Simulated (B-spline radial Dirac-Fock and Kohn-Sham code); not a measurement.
**Compton profile of Cm³⁷⁺**

System: curium as Cm³⁷⁺, configuration [Kr] 4d10 4f13.

Input file task.json (cfg lists n, l and occupation; rrms is the nuclear radius in fm):

```json
{"items": [{
  "Z": 96,
  "q": 37,
  "cfg": [[1, 0, 2], [2, 0, 2], [2, 1, 6], [3, 0, 2], [3, 1, 6], [3, 2, 10], [4, 0, 2], [4, 1, 6], [4, 2, 10], [4, 3, 13]],
  "A": 247,
  "rrms": 5.8153,
  "do": ["scatter"],
  "s": [0.0, 0.08, 0.09, 0.11, 0.13, 0.16, 0.19, 0.22, 0.27, 0.32, 0.38, 0.46, 0.54, 0.65, 0.78, 0.93, 1.11, 1.33, 1.59, 1.9, 2.28, 2.72, 3.25],
  "pz": [0, 0.1, 0.2, 0.3, 0.4, 0.5, 0.6, 0.8, 1.0, 1.2, 1.4, 1.6, 1.8, 2.0, 2.5, 3.0, 4.0, 5.0, 7.0, 10.0, 15.0, 20.0, 30.0, 40.0, 60.0, 100.0],
  "hv_scatter": [2000, 5000, 8047.8, 17479.3, 20000, 50000, 100000, 1000000]
}]}
```

Command: `python xray_run.py task.json out`

Model: the impulse approximation on relativistic Hartree-Fock (Dirac-Fock) wave functions, averaged over the configuration. Program: an atomic code on a B-spline grid. pz is in atomic units of momentum; subshell profiles are per electron, for a selection of subshells; open shells are spread over both j values by their weights.

```csv
pz,J total,J 3s1/2,J 3p3/2,J 4f7/2
0,2.400,0.0546,0.0358,0.0415
0.6,2.395,0.0543,0.0358,0.0415
0.8,2.391,0.0541,0.0358,0.0415
1,2.386,0.0538,0.0358,0.0415
1.2,2.380,0.0535,0.0358,0.0415
1.4,2.372,0.0531,0.0358,0.0415
1.6,2.363,0.0526,0.0358,0.0415
1.8,2.353,0.0521,0.0358,0.0415
2,2.341,0.0515,0.0357,0.0415
2.5,2.306,0.0498,0.0357,0.0415
3,2.262,0.0479,0.0356,0.0415
4,2.146,0.0433,0.0352,0.0413
5,1.994,0.0380,0.0344,0.0407
7,1.618,0.0271,0.0314,0.0370
10,1.076,0.0139,0.0238,0.0256
15,0.5586,0.00498,0.0104,0.00908
20,0.3240,0.00420,0.00347,0.00267
30,0.1327,0.00266,0.00157,0.000235
40,0.06460,0.000809,0.00131,2.66e-05
60,0.02151,0.000134,0.000416,< 1e-6
100,0.005251,9.25e-05,3.37e-05,< 1e-6
```

J(0) = 2.400. The 4d5/2 subshell gives the largest part, 14 %.

Mean momentum ⟨p⟩ by subshell (a.u.): 1s1/2 121, 2s1/2 43.0, 2p1/2 55.6, 2p3/2 43.5, 3s1/2 21.2, 3p1/2 25.2, 3p3/2 21.6, 3d3/2 25.9, 3d5/2 24.9, 4s1/2 11.6, 4p1/2 13.0, 4p3/2 11.6, 4d3/2 13.2, 4d5/2 12.8, 4f5/2 14.2, 4f7/2 14.0.

Values without a named source are computed, but for edge energies of neutral atoms, which are taken from tables.
